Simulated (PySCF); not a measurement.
Structure problem from calculated spectra and properties.

Formula: C6H3F3O.

- Rotational structure: rotational constants A, B, C: 3.256, 0.519, 0.486 GHz [GFN2-xTB]
- UV, first state: lowest singlet excitation: 3.48 eV (356 nm, f = 0.000) [TDDFT PBE0/def2-SVPD]
- Polarisability: 79.5 au [PBE0/def2-SVPD]
- 1H NMR: chemical shifts (computed TMS as zero) by class: 9.70 (1 H), 7.48 (1 H), 6.78 (1 H) ppm [GIAO PBE0/pcSseg-1]
- UV, strongest line: among the 6 lowest singlet transitions: S2 at 4.88 eV (254 nm, f = 0.150) [TDDFT PBE0/def2-SVPD]
- Triplet: lowest triplet excitation (Tamm–Dancoff): 2.87 eV [TDA PBE0/def2-SVPD]
- Dipole: 1.77 D [PBE0/def2-SVPD]
- NMR, other nuclei: isotropic shieldings of nuclei other than C and H, by class: -338 (1 O), 234 (3 F) ppm [GIAO PBE0/pcSseg-1]
- 13C NMR: chemical shifts (computed TMS as zero) by class: 190.7 (1 C), 150.2 (1 C), 130.8 (1 C), 124.3 (1 C), 92.4 (1 C), 88.2 (1 C) ppm [GIAO PBE0/pcSseg-1]

Gas-phase values; electronic properties from PySCF, density fitting. Levels stand in brackets. NMR shifts are as computed; neighbouring signals can stand in another order in a measured spectrum. Isolated species at its GFN2-xTB geometry (one conformer only). NMR values are class means; diastereotopic atoms form classes of their own.

Task: Propose a structure and show how it fits.

Result: Numbering: `[CH2:1]=[C:2]([C:3]#[C:4][C:5]([F:6])([F:7])[F:8])[CH:9]=[O:10]`. Its formula, C6H3F3O, gives 4 degrees of unsaturation: 0 rings and 4 π bonds in the structure found. 6 carbons fall into 6 classes; from least to most shielded: aldehyde carbon [C9] (190.7 ppm), terminal =CH2 carbon [C1] (150.2 ppm), fully substituted alkene carbon [C2] (130.8 ppm), CF3 carbon [C5] (124.3 ppm), alkyne carbon [C3] (92.4 ppm), alkyne carbon [C4] (88.2 ppm). Hydrogen classes from least to most shielded: 1 H on an aldehyde carbon, C9 (9.70 ppm), 1 H on a terminal =CH2 carbon, C1 (7.48 ppm), 1 H on a terminal =CH2 carbon, C1 (6.78 ppm). The other shieldings belong to: -338 ppm, aldehyde oxygen [O10]; 234 ppm, fluorine of a CF3 group [F6/F7/F8]. S1 is mainly HOMO→LUMO (weight 0.94); the largest Löwdin shares of the orbital it empties are 0.58 on the aldehyde oxygen, 0.15 on the aldehyde carbon, 0.09 on the fully substituted alkene carbon and 0.08 on the formyl hydrogen, of the orbital it fills 0.30 on the terminal =CH2 carbon, 0.17 on the fully substituted alkene carbon, 0.16 on the aldehyde carbon and 0.14 on the aldehyde oxygen. The optimised geometry has point group C1 and is an asymmetric top. Structure: `C=C(C#CC(F)(F)F)C=O`. Computed isomers that give other values at the same levels: `CC(=O)C#CC(F)=C(F)F` (13C chemical shifts (computed TMS as zero) by class: 184.6 (1 C), 176.5 (1 C), 123.6 (1 C), 112.9 (1 C), 81.2 (1 C), 35.4 (1 C) ppm); `O=C1CC=C1C(F)=C(F)F` (13C chemical shifts (computed TMS as zero) by class: 184.1 (1 C), 169.9 (1 C), 159.5 (1 C), 147.4 (1 C), 131.1 (1 C), 52.3 (1 C) ppm); `FC(F)=C(F)c1ccco1` (13C chemical shifts (computed TMS as zero) by class: 167.5 (1 C), 149.0 (1 C), 148.4 (1 C), 134.0 (1 C), 118.7 (1 C), 116.5 (1 C) ppm). The assignments are read from this structure; whether some other isomer fits the data as well wasn't checked.

The values belong to the conformer `[CH2:1]=[C:2]([C:3]#[C:4][C:5]([F:6])([F:7])[F:8])[CH:9]=[O:10]`: C1–C2–C9–O10 0°.

Wall time of the runs with 13 atoms in the input: PBE0/pcSseg-1 NMR shielding (4 runs), 25 to 38 s each; TDDFT PBE0/def2-SVPD, 43 s. They ran on one thread of Arm Neoverse V1 (where recorded). Each time covers all that its run computed. Some hosts were shared, so the times are rough.
